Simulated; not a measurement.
Results of a calculation; reference values are marked as such.
The mendelevium ion Md+, configuration [Rn] 5f13 7s1.

Level of theory: Dirac Kohn-Sham, PBEsol, spin-unpolarised, spherical densities, finite nucleus; open shells fill j = l - 1/2 first; Fermi nuclear charge, rms radius 5.89 fm (estimated from 0.836 A^(1/3) + 0.57 fm) (a radial shooting solver on a logarithmic mesh with Libxc functionals).

Energy parts (hartree):
| part | energy |
|---|---|
| total | -35802.6060 |
| kinetic | 46405.4633 |
| electron-nucleus | -94804.2389 |
| Hartree | 13159.6322 |
| exchange-correlation | -563.4626 |

Orbitals (lengths in bohr, moments of r in powers of bohr):
| orbital | occ. | eigenvalue (hartree) | <1/r> |
|---|---|---|---|
| 1s1/2 | 2 | -5355.324 | 146.3 |
| 2s1/2 | 2 | -1037.743 | 37.88 |
| 2p1/2 | 2 | -1005.753 | 37.98 |
| 2p3/2 | 4 | -779.5563 | 25.41 |
| 3s1/2 | 2 | -269.5903 | 13.61 |
| 3p1/2 | 2 | -254.5445 | 13.55 |
| 3p3/2 | 4 | -201.1705 | 10.20 |
| 3d3/2 | 4 | -177.4523 | 10.11 |
| 3d5/2 | 6 | -167.2743 | 9.508 |
| 4s1/2 | 2 | -72.33427 | 5.838 |
| 4p1/2 | 2 | -65.27668 | 5.737 |
| 4p3/2 | 4 | -50.71969 | 4.592 |
| 4d3/2 | 4 | -39.57281 | 4.421 |
| 4d5/2 | 6 | -37.00310 | 4.208 |
| 4f5/2 | 6 | -22.30795 | 3.973 |
| 4f7/2 | 8 | -21.58977 | 3.894 |
| 5s1/2 | 2 | -16.82478 | 2.658 |
| 5p1/2 | 2 | -13.88026 | 2.548 |
| 5p3/2 | 4 | -10.07017 | 2.106 |
| 5d3/2 | 4 | -5.76039 | 1.886 |
| 5d5/2 | 6 | -5.19938 | 1.799 |
| 5f5/2 | 6 | -0.49064 | 1.266 |
| 5f7/2 | 7 | -0.41189 | 1.220 |
| 6s1/2 | 2 | -2.51047 | 1.097 |
| 6p1/2 | 2 | -1.63412 | 0.9710 |
| 6p3/2 | 4 | -1.06201 | 0.7737 |
| 7s1/2 | 1 | -0.35502 | 0.3636 |

The highest occupied level is 7s1/2 at -9.660 eV. Summed over all electrons, <r^2> = 66.09 bohr^2, which gives a Langevin (diamagnetic) susceptibility term of -52.3 x 10^-6 cm^3/mol.

Run time: the run behind this took 0.31 s on one thread of Intel Xeon Platinum 8259CL. The host was shared with other jobs.
